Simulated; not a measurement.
Ionisation ladder of curium, from Cm VII to Cm XII. Each ion is in the ground configuration listed by NIST, and IE = E(next ion) - E(this ion). All-electron calculation, Dirac Kohn-Sham, LDA (Slater exchange, Perdew-Wang correlation), spin-unpolarised, spherical densities, finite nucleus; open shells fill j = l - 1/2 first; Fermi nuclear charge, rms radius 5.8153 fm. Program: a radial shooting solver on a logarithmic mesh with Libxc functionals.

| species | configuration | E (hartree) | IE, Delta-SCF (eV) | -e(HOMO) (eV) | HOMO | <r> HOMO (bohr) | IE, NIST (eV) | kind | error (eV) |
|---|---|---|---|---|---|---|---|---|---|
| Cm VII | [Rn] 5f4 | -31316.6501 | 103.59 | 81.263 | 5f5/2 | 1.06 | 97 | theory | +6.6 |
| Cm VIII | [Hg] 5f5 6p4 | -31312.8433 | 108.88 | 93.651 | 5f5/2 | 1.06 | 112 | theory | -3.1 |
| Cm IX | [Hg] 5f5 6p3 | -31308.8420 | 123.32 | 109.56 | 5f5/2 | 1.05 | 128 | theory | -4.7 |
| Cm X | [Hg] 5f5 6p2 | -31304.3100 | 136.10 | 125.92 | 5f5/2 | 1.03 | 144 | theory | -7.9 |
| Cm XI | [Hg] 5f4 6p2 | -31299.3085 | 157.01 | 146.41 | 5f5/2 | 1.01 | 167 | theory | -10.0 |
| Cm XII | [Hg] 5f3 6p2 | -31293.5386 | 178.73 | 167.74 | 5f5/2 | 0.981 | 190 | theory | -11.3 |

Reference values: NIST Atomic Spectra Database (exp. = measured, semi-emp. = semi-empirical, theory = theoretical value adopted there). The ionisation energy per charge of the ion left behind rises most, in proportion, at Cm XI ([Hg] 5f4 6p2), from 13.610 to 14.273 eV. Spin polarisation and multiplet splitting are left out, so open shells lie too high by an amount that depends on their filling.

Beside tabulated values, note that spin-unpolarised runs miss the spin-polarisation part of the exchange energy of open shells.

Run times: 7 timed runs behind this needed 0.17 to 3.2 s of wall time each (median 0.17 s), on one thread (processor not recorded).
